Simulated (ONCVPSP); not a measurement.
Scattering properties, ONCV potential for nobelium

nobelium (No), optimised norm-conserving Vanderbilt (ONCV), made with ONCVPSP 4.0.1 (PBE, scalar-relativistic). Core [Xe] 4f14 5d10 5f13, reference 6s2 6p6 6d1 7s2. Waves: 6s+7s: rc 2.15 bohr, ncon 4, nbas 8, qcut 4.3 1/bohr, 2 projectors; 6p: rc 2.15 bohr, ncon 4, nbas 8, qcut 8.1 1/bohr, 3 projectors, debl 1.7 Ha; 6d: rc 3.15 bohr, ncon 3, nbas 7, qcut 4.7 1/bohr, 1 projector; f scattering state at 0.3 Ha: rc 2.60 bohr, ncon 4, nbas 8, qcut 4.4 1/bohr, 2 projectors, debl 3.4 Ha. Local part: polynomial inside 1.45 bohr (lpopt 1, dvloc0 3 Ha). Core correction: Teter function, fcfact 1.75, rcfact 1.25.

The phase is arctan(r·R′/R) of the radial function R(r), unwrapped; energies in Ha, scanned from -4 to 5 Ha. A pole is an energy at which the radial function vanishes at the test radius. The pseudo phase is shifted by a multiple of π to meet the all-electron one at the reference energy, and phase errors are pseudo minus all-electron; the curves can meet again beyond the range given. Levels narrower than the energy grid can be missing from the lists of poles.

**Question.** For each channel, where are the poles, and over which energies does the pseudopotential scatter like the atom?

**Answer.**

```
channel  radius (bohr)  reference energy (Ha)  poles, all-electron  poles, pseudo  unbroken range about the reference energy with phases within 0.05 rad  phase error 1 Ha above the reference energy (rad)
      s           2.18                  -0.19          -2.40, 3.30    -2.40, 2.95                                                              below 3.3                                             -0.004
      p           2.18                  -1.07                -0.62          -0.62                                                        the whole range                                             +0.000
      d           3.20                  -0.05           0.26, 2.57     0.26, 2.47                                                              below 3.1                                             -0.015
      f           2.64                   0.30          -0.38, 2.41           2.15                                                            -0.1 to 0.6                                             -0.115
```

Phases in the p channel:

```json
{"E (Ha)": "-3.98", "all-electron": "1.343", "pseudo": "1.343"}
{"E (Ha)": "-3.74", "all-electron": "1.331", "pseudo": "1.331"}
{"E (Ha)": "-3.50", "all-electron": "1.316", "pseudo": "1.316"}
{"E (Ha)": "-3.26", "all-electron": "1.297", "pseudo": "1.297"}
{"E (Ha)": "-3.02", "all-electron": "1.274", "pseudo": "1.274"}
{"E (Ha)": "-2.78", "all-electron": "1.244", "pseudo": "1.244"}
{"E (Ha)": "-2.54", "all-electron": "1.203", "pseudo": "1.203"}
{"E (Ha)": "-2.30", "all-electron": "1.141", "pseudo": "1.141"}
{"E (Ha)": "-2.06", "all-electron": "1.039", "pseudo": "1.039"}
{"E (Ha)": "-1.82", "all-electron": "0.834", "pseudo": "0.834"}
{"E (Ha)": "-1.58", "all-electron": "0.294", "pseudo": "0.295"}
{"E (Ha)": "-1.34", "all-electron": "-0.725", "pseudo": "-0.725"}
{"E (Ha)": "-1.10", "all-electron": "-1.254", "pseudo": "-1.254"}
{"E (Ha)": "-0.86", "all-electron": "-1.461", "pseudo": "-1.461"}
{"E (Ha)": "-0.62", "all-electron": "-1.572", "pseudo": "-1.572"}
{"E (Ha)": "-0.38", "all-electron": "-1.647", "pseudo": "-1.647"}
{"E (Ha)": "-0.14", "all-electron": "-1.708", "pseudo": "-1.708"}
{"E (Ha)": "0.10", "all-electron": "-1.766", "pseudo": "-1.766"}
{"E (Ha)": "0.34", "all-electron": "-1.829", "pseudo": "-1.829"}
{"E (Ha)": "0.58", "all-electron": "-1.905", "pseudo": "-1.905"}
{"E (Ha)": "0.82", "all-electron": "-2.009", "pseudo": "-2.009"}
{"E (Ha)": "1.06", "all-electron": "-2.168", "pseudo": "-2.168"}
{"E (Ha)": "1.30", "all-electron": "-2.443", "pseudo": "-2.443"}
{"E (Ha)": "1.54", "all-electron": "-2.926", "pseudo": "-2.926"}
{"E (Ha)": "1.78", "all-electron": "-3.535", "pseudo": "-3.535"}
{"E (Ha)": "2.02", "all-electron": "-3.966", "pseudo": "-3.966"}
{"E (Ha)": "2.26", "all-electron": "-4.204", "pseudo": "-4.204"}
{"E (Ha)": "2.50", "all-electron": "-4.343", "pseudo": "-4.343"}
{"E (Ha)": "2.74", "all-electron": "-4.431", "pseudo": "-4.431"}
{"E (Ha)": "2.98", "all-electron": "-4.493", "pseudo": "-4.493"}
{"E (Ha)": "3.22", "all-electron": "-4.538", "pseudo": "-4.538"}
{"E (Ha)": "3.46", "all-electron": "-4.573", "pseudo": "-4.573"}
{"E (Ha)": "3.70", "all-electron": "-4.602", "pseudo": "-4.602"}
{"E (Ha)": "3.94", "all-electron": "-4.625", "pseudo": "-4.625"}
{"E (Ha)": "4.18", "all-electron": "-4.646", "pseudo": "-4.646"}
{"E (Ha)": "4.42", "all-electron": "-4.664", "pseudo": "-4.664"}
{"E (Ha)": "4.66", "all-electron": "-4.680", "pseudo": "-4.680"}
{"E (Ha)": "4.90", "all-electron": "-4.695", "pseudo": "-4.695"}
```

The ONCVPSP run behind this needed 4.9 s on one thread (processor not recorded).
